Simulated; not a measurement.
Values are calculated unless marked as measured or tabulated.
All-electron atom: Pu10+ in [Hg] 5f2 6p2.

Code: a radial shooting solver on a logarithmic mesh with Libxc functionals. Model: Dirac Kohn-Sham, PBE, spin-unpolarised, spherical densities, finite nucleus; open shells fill j = l - 1/2 first; Fermi nuclear charge, rms radius 5.8948 fm.

Energy parts (hartree):
| part | energy |
|---|---|
| total | -29645.8917 |
| kinetic | 36684.7556 |
| electron-nucleus | -76396.4780 |
| Hartree | 10558.3933 |
| exchange-correlation | -492.5626 |

Orbitals (lengths in bohr, moments of r in powers of bohr; r(max) is where P^2 peaks):
| orbital | occ. | eigenvalue (hartree) | r(max) | small-component weight |
|---|---|---|---|---|
| 1s1/2 | 2 | -4484.179 | 0.007818 | 1.34e-01 |
| 2s1/2 | 2 | -848.9031 | 0.04700 | 3.17e-02 |
| 2p1/2 | 2 | -820.3569 | 0.03331 | 3.19e-02 |
| 2p3/2 | 4 | -663.7782 | 0.04250 | 2.67e-02 |
| 3s1/2 | 2 | -219.9197 | 0.1328 | 1.09e-02 |
| 3p1/2 | 2 | -206.6998 | 0.1227 | 1.09e-02 |
| 3p3/2 | 4 | -170.4178 | 0.1409 | 9.36e-03 |
| 3d3/2 | 4 | -149.2698 | 0.1082 | 9.26e-03 |
| 3d5/2 | 6 | -141.9951 | 0.1130 | 8.88e-03 |
| 4s1/2 | 2 | -60.80578 | 0.2951 | 4.00e-03 |
| 4p1/2 | 2 | -54.76445 | 0.2907 | 3.90e-03 |
| 4p3/2 | 4 | -45.19388 | 0.3257 | 3.31e-03 |
| 4d3/2 | 4 | -35.52358 | 0.3131 | 3.10e-03 |
| 4d5/2 | 6 | -33.77375 | 0.3231 | 2.96e-03 |
| 4f5/2 | 6 | -21.05737 | 0.2733 | 2.62e-03 |
| 4f7/2 | 8 | -20.59213 | 0.2776 | 2.56e-03 |
| 5s1/2 | 2 | -17.78790 | 0.6089 | 1.32e-03 |
| 5p1/2 | 2 | -15.38533 | 0.6245 | 1.23e-03 |
| 5p3/2 | 4 | -13.02572 | 0.6954 | 1.03e-03 |
| 5d3/2 | 4 | -9.45429 | 0.7444 | 8.46e-04 |
| 5d5/2 | 6 | -9.09078 | 0.7667 | 8.04e-04 |
| 6s1/2 | 2 | -6.64508 | 1.233 | 4.09e-04 |
| 6p1/2 | 2 | -5.81287 | 1.310 | 3.63e-04 |
| 6p3/2 | 0 | -5.23389 | 1.448 | 3.12e-04 |
| 5f5/2 | 2 | -5.14509 | 0.9131 | 4.98e-04 |
| 5f7/2 | 0 | -5.08485 | 0.9262 | 4.86e-04 |

The highest occupied level is 5f5/2 at -140.00 eV. The configuration is held as typed, so some empty levels lie below it. The density falls to 0.001 e/bohr^3 at r = 2.63 bohr. For comparison, the ionisation energy in NIST's Atomic Spectra Database is 159 eV (theoretical). In exact Kohn-Sham theory the highest level is minus the ionisation energy; the functional's error, spin-orbit coupling or QED terms that a run lacks, the filling of open shells and the uncertainty of a tabulated value can all part the two.

Beside tabulated values, note that spin-unpolarised runs miss the spin-polarisation part of the exchange energy of open shells.

Timing: the run behind this took 0.19 s on one thread (processor not recorded).
